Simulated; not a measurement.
**Molecular dynamics of FGe2H7S**

Input file:

```yaml
crystal:
  periodic: [false, false, false]
  atoms:
    - { symbol: Ge, position_ang: [-0.367518, 0.114197, 0.020329] }
    - { symbol: Ge, position_ang: [-0.056877, -0.004702, 2.748035] }
    - { symbol: H, position_ang: [-1.206103, -0.144573, 3.751515] }
    - { symbol: H, position_ang: [0.857651, -1.221321, 2.800885] }
    - { symbol: H, position_ang: [0.677029, 1.315265, 2.939349] }
    - { symbol: F, position_ang: [1.37916, 0.205183, 0.36852] }
    - { symbol: H, position_ang: [-0.605176, 1.50645, -0.520183] }
    - { symbol: H, position_ang: [-0.395841, -1.200829, -0.727385] }
    - { symbol: S, position_ang: [-2.946141, -0.048749, 0.471848] }
    - { symbol: H, position_ang: [-2.95844, -1.387728, 0.566673] }
    - { symbol: H, position_ang: [-1.387042, -0.005994, 1.447014] }
basis:
  gaussian: { orbitals: def2-SVP }
hamiltonian:
  xc: { name: BHLYP }
md:
  timestep: 0.5
  n_steps: 200
  ensemble: nve
  temperature: 100.0
  initial_velocities: maxwell_boltzmann
  seed: 2338
```

Launched with:

```bash
$ dft run input.yaml --threads 4 --pin off --max-ram 5120MiB --backend cpu --events-out ev --progress --plain --runs-dir out
```

It starts at the highest image of a converged band. Of that band: Neighbouring images differ by up to 2.1 eV, so the band resolves the path poorly. A vibrational analysis at the climbing image gives one clearly imaginary mode, 1215i cm⁻¹: a first-order saddle point.

Output, in part (one step line in 4, the closing report, with atoms numbered from 0):

```
md step     0: t =     0.00 fs  T =   100.0 K  F+E_penalty+E_count = -126679.08118931 eV  E_kin = 0.116334 eV  conserved = -126678.96485531 eV  (28 SCF iters)
md step     4: t =     2.00 fs  T =    75.2 K  F+E_penalty+E_count = -126679.05196269 eV  E_kin = 0.087442 eV  conserved = -126678.96452052 eV  (26 SCF iters)
md step     8: t =     4.00 fs  T =    58.3 K  F+E_penalty+E_count = -126679.03220368 eV  E_kin = 0.067880 eV  conserved = -126678.96432415 eV  (27 SCF iters)
md step    12: t =     6.00 fs  T =    82.0 K  F+E_penalty+E_count = -126679.06009415 eV  E_kin = 0.095364 eV  conserved = -126678.96473047 eV  (27 SCF iters)
md step    16: t =     8.00 fs  T =    81.9 K  F+E_penalty+E_count = -126679.05989763 eV  E_kin = 0.095262 eV  conserved = -126678.96463601 eV  (27 SCF iters)
md step    20: t =    10.00 fs  T =    70.3 K  F+E_penalty+E_count = -126679.04612827 eV  E_kin = 0.081820 eV  conserved = -126678.96430802 eV  (29 SCF iters)
md step    24: t =    12.00 fs  T =   107.1 K  F+E_penalty+E_count = -126679.08892385 eV  E_kin = 0.124638 eV  conserved = -126678.96428592 eV  (33 SCF iters)
md step    28: t =    14.00 fs  T =   205.3 K  F+E_penalty+E_count = -126679.20301346 eV  E_kin = 0.238795 eV  conserved = -126678.96421805 eV  (33 SCF iters)
md step    32: t =    16.00 fs  T =   380.2 K  F+E_penalty+E_count = -126679.40676831 eV  E_kin = 0.442278 eV  conserved = -126678.96449006 eV  (31 SCF iters)
md step    36: t =    18.00 fs  T =   546.4 K  F+E_penalty+E_count = -126679.60358458 eV  E_kin = 0.635621 eV  conserved = -126678.96796353 eV  (31 SCF iters)
md step    40: t =    20.00 fs  T =   409.0 K  F+E_penalty+E_count = -126679.43726076 eV  E_kin = 0.475800 eV  conserved = -126678.96146093 eV  (31 SCF iters)
md step    44: t =    22.00 fs  T =   811.9 K  F+E_penalty+E_count = -126679.91393210 eV  E_kin = 0.944560 eV  conserved = -126678.96937257 eV  (31 SCF iters)
md step    48: t =    24.00 fs  T =   890.6 K  F+E_penalty+E_count = -126680.00240300 eV  E_kin = 1.036031 eV  conserved = -126678.96637176 eV  (31 SCF iters)
md step    52: t =    26.00 fs  T =   737.5 K  F+E_penalty+E_count = -126679.82156837 eV  E_kin = 0.857969 eV  conserved = -126678.96359891 eV  (33 SCF iters)
md step    56: t =    28.00 fs  T =   922.0 K  F+E_penalty+E_count = -126680.03674966 eV  E_kin = 1.072579 eV  conserved = -126678.96417081 eV  (28 SCF iters)
md step    60: t =    30.00 fs  T =  1339.9 K  F+E_penalty+E_count = -126680.52586372 eV  E_kin = 1.558774 eV  conserved = -126678.96708922 eV  (31 SCF iters)
md step    64: t =    32.00 fs  T =  1442.3 K  F+E_penalty+E_count = -126680.64460836 eV  E_kin = 1.677872 eV  conserved = -126678.96673679 eV  (31 SCF iters)
md step    68: t =    34.00 fs  T =  1395.9 K  F+E_penalty+E_count = -126680.58725539 eV  E_kin = 1.623875 eV  conserved = -126678.96338031 eV  (25 SCF iters)
md step    72: t =    36.00 fs  T =  1537.9 K  F+E_penalty+E_count = -126680.75692590 eV  E_kin = 1.789108 eV  conserved = -126678.96781787 eV  (26 SCF iters)
md step    76: t =    38.00 fs  T =  1308.5 K  F+E_penalty+E_count = -126680.48685063 eV  E_kin = 1.522254 eV  conserved = -126678.96459642 eV  (26 SCF iters)
md step    80: t =    40.00 fs  T =  1197.5 K  F+E_penalty+E_count = -126680.35663776 eV  E_kin = 1.393136 eV  conserved = -126678.96350128 eV  (25 SCF iters)
md step    84: t =    42.00 fs  T =  1446.3 K  F+E_penalty+E_count = -126680.64764891 eV  E_kin = 1.682519 eV  conserved = -126678.96512977 eV  (25 SCF iters)
md step    88: t =    44.00 fs  T =  1693.9 K  F+E_penalty+E_count = -126680.93924604 eV  E_kin = 1.970577 eV  conserved = -126678.96866886 eV  (25 SCF iters)
md step    92: t =    46.00 fs  T =  1519.8 K  F+E_penalty+E_count = -126680.72994391 eV  E_kin = 1.767989 eV  conserved = -126678.96195469 eV  (25 SCF iters)
md step    96: t =    48.00 fs  T =  1692.0 K  F+E_penalty+E_count = -126680.93632384 eV  E_kin = 1.968391 eV  conserved = -126678.96793235 eV  (26 SCF iters)
md step   100: t =    50.00 fs  T =  1613.3 K  F+E_penalty+E_count = -126680.84258139 eV  E_kin = 1.876855 eV  conserved = -126678.96572663 eV  (29 SCF iters)
md step   104: t =    52.00 fs  T =  1417.8 K  F+E_penalty+E_count = -126680.61325853 eV  E_kin = 1.649375 eV  conserved = -126678.96388315 eV  (30 SCF iters)
md step   108: t =    54.00 fs  T =  1496.6 K  F+E_penalty+E_count = -126680.70540411 eV  E_kin = 1.741095 eV  conserved = -126678.96430866 eV  (30 SCF iters)
md step   112: t =    56.00 fs  T =  1738.3 K  F+E_penalty+E_count = -126680.98971091 eV  E_kin = 2.022204 eV  conserved = -126678.96750679 eV  (25 SCF iters)
md step   116: t =    58.00 fs  T =  1640.5 K  F+E_penalty+E_count = -126680.87281135 eV  E_kin = 1.908454 eV  conserved = -126678.96435752 eV  (25 SCF iters)
md step   120: t =    60.00 fs  T =  1707.0 K  F+E_penalty+E_count = -126680.95193503 eV  E_kin = 1.985766 eV  conserved = -126678.96616926 eV  (25 SCF iters)
md step   124: t =    62.00 fs  T =  1742.3 K  F+E_penalty+E_count = -126680.99400125 eV  E_kin = 2.026878 eV  conserved = -126678.96712320 eV  (26 SCF iters)
md step   128: t =    64.00 fs  T =  1462.7 K  F+E_penalty+E_count = -126680.66557164 eV  E_kin = 1.701669 eV  conserved = -126678.96390307 eV  (26 SCF iters)
md step   132: t =    66.00 fs  T =  1435.2 K  F+E_penalty+E_count = -126680.63363687 eV  E_kin = 1.669627 eV  conserved = -126678.96401013 eV  (26 SCF iters)
md step   136: t =    68.00 fs  T =  1664.7 K  F+E_penalty+E_count = -126680.90288011 eV  E_kin = 1.936605 eV  conserved = -126678.96627523 eV  (25 SCF iters)
md step   140: t =    70.00 fs  T =  1693.4 K  F+E_penalty+E_count = -126680.93728193 eV  E_kin = 1.969953 eV  conserved = -126678.96732921 eV  (25 SCF iters)
md step   144: t =    72.00 fs  T =  1554.3 K  F+E_penalty+E_count = -126680.77053190 eV  E_kin = 1.808185 eV  conserved = -126678.96234681 eV  (25 SCF iters)
md step   148: t =    74.00 fs  T =  1739.7 K  F+E_penalty+E_count = -126680.99214527 eV  E_kin = 2.023830 eV  conserved = -126678.96831552 eV  (25 SCF iters)
md step   152: t =    76.00 fs  T =  1526.8 K  F+E_penalty+E_count = -126680.74099852 eV  E_kin = 1.776133 eV  conserved = -126678.96486589 eV  (25 SCF iters)
md step   156: t =    78.00 fs  T =  1374.8 K  F+E_penalty+E_count = -126680.56283451 eV  E_kin = 1.599369 eV  conserved = -126678.96346508 eV  (25 SCF iters)
md step   160: t =    80.00 fs  T =  1594.0 K  F+E_penalty+E_count = -126680.81908658 eV  E_kin = 1.854321 eV  conserved = -126678.96476605 eV  (25 SCF iters)
md step   164: t =    82.00 fs  T =  1889.1 K  F+E_penalty+E_count = -126681.16615148 eV  E_kin = 2.197696 eV  conserved = -126678.96845541 eV  (25 SCF iters)
md step   168: t =    84.00 fs  T =  1754.6 K  F+E_penalty+E_count = -126681.00384361 eV  E_kin = 2.041197 eV  conserved = -126678.96264648 eV  (25 SCF iters)
md step   172: t =    86.00 fs  T =  1896.0 K  F+E_penalty+E_count = -126681.17299656 eV  E_kin = 2.205636 eV  conserved = -126678.96736025 eV  (25 SCF iters)
md step   176: t =    88.00 fs  T =  1863.0 K  F+E_penalty+E_count = -126681.13349021 eV  E_kin = 2.167291 eV  conserved = -126678.96619913 eV  (26 SCF iters)
md step   180: t =    90.00 fs  T =  1636.0 K  F+E_penalty+E_count = -126680.86734870 eV  E_kin = 1.903267 eV  conserved = -126678.96408165 eV  (31 SCF iters)
md step   184: t =    92.00 fs  T =  1645.2 K  F+E_penalty+E_count = -126680.87797753 eV  E_kin = 1.913881 eV  conserved = -126678.96409636 eV  (31 SCF iters)
md step   188: t =    94.00 fs  T =  1873.3 K  F+E_penalty+E_count = -126681.14619475 eV  E_kin = 2.179308 eV  conserved = -126678.96688633 eV  (31 SCF iters)
md step   192: t =    96.00 fs  T =  1816.6 K  F+E_penalty+E_count = -126681.07957949 eV  E_kin = 2.113335 eV  conserved = -126678.96624422 eV  (31 SCF iters)
md step   196: t =    98.00 fs  T =  1739.1 K  F+E_penalty+E_count = -126680.98762841 eV  E_kin = 2.023178 eV  conserved = -126678.96445048 eV  (31 SCF iters)
md step   200: t =   100.00 fs  T =  1806.2 K  F+E_penalty+E_count = -126681.06887496 eV  E_kin = 2.101201 eV  conserved = -126678.96767373 eV  (26 SCF iters)
Total energy: -126681.06908198 eV, -4655.4434212501 hartree
Atom 0 at     0.189166     0.218903     0.219220 Å, force    -0.188083     0.619126     0.556957 eV/Å
Atom 1 at    -0.135353     0.000263     2.711907 Å, force     0.628603    -0.068287    -0.624418 eV/Å
Atom 2 at    -1.585471     0.473679     2.619638 Å, force    -0.174119    -0.100288     0.356521 eV/Å
Atom 3 at    -0.007869    -1.485704     3.180723 Å, force    -0.118838     0.594939    -0.161036 eV/Å
Atom 4 at     0.683463     0.946807     3.627057 Å, force    -0.192118    -0.274831    -0.288602 eV/Å
Atom 5 at     1.784573     0.114666    -0.491640 Å, force    -0.420614    -0.160547     0.256671 eV/Å
Atom 6 at    -0.372343     1.610805    -0.246001 Å, force     0.298814    -0.550167     0.171873 eV/Å
Atom 7 at    -0.728182    -0.886148    -0.334715 Å, force     0.285485    -0.032602    -0.235474 eV/Å
Atom 8 at    -4.134212    -0.235388     0.612628 Å, force     0.758402    -0.394681     0.077144 eV/Å
Atom 9 at    -4.524138    -1.526337     0.704133 Å, force     0.175642     0.274842    -0.014615 eV/Å
Atom 10 at    -2.793768    -0.531815     0.713788 Å, force    -1.053174     0.092497    -0.095021 eV/Å
Dipole moment:    -0.227324    -0.224774     0.341996 e Å
```

All steps were run. The conserved energy stayed within 0.47 meV per atom of its start (net change -0.26 meV per atom), so the integration is sound. The kinetic energy rose, since the run started high on the potential surface and went downhill. It ends in pieces (FGe2H5 + H2S), so much of that is their flight and rotation, not heat. A run of 0.1 ps of so small a system gives no equilibrium averages. The orbitals stay closed-shell, which can raise the energy where a bond breaks towards radicals; this wasn't checked here.

Between its relaxed ends the band would form Ge1–S9, Ge2–H11 and break Ge1–Ge2, S9–H11. These pairs go: Ge1–S9 2.62 → 4.36 Å, Ge2–H11 1.86 → 3.37 Å, Ge1–Ge2 2.75 → 2.52 Å, S9–H11 1.84 → 1.38 Å. In the last frame they stand as before the step (other bonds may differ from the relaxed reactants and products). Also parted: Ge1–H11 1.76 → 3.12 Å. It ends as FGe2H5 + H2S. Pairs count as bonded within 1.25 times the sum of covalent radii (0.12 Å more for H–H).

Last frame:

```xyz
11
Properties=species:S:1:pos:R:3
Ge 0.189 0.219 0.219
Ge -0.135 0.000 2.712
H -1.585 0.474 2.620
H -0.008 -1.486 3.181
H 0.683 0.947 3.627
F 1.785 0.115 -0.492
H -0.372 1.611 -0.246
H -0.728 -0.886 -0.335
S -4.134 -0.235 0.613
H -4.524 -1.526 0.704
H -2.794 -0.532 0.714
```

The run took 12 min on 4 threads of Intel(R) Xeon(R) Platinum 8259CL CPU @ 2.50GHz (Skylake/Cascade Lake), with other jobs on the host, peak memory 0.41 GiB.
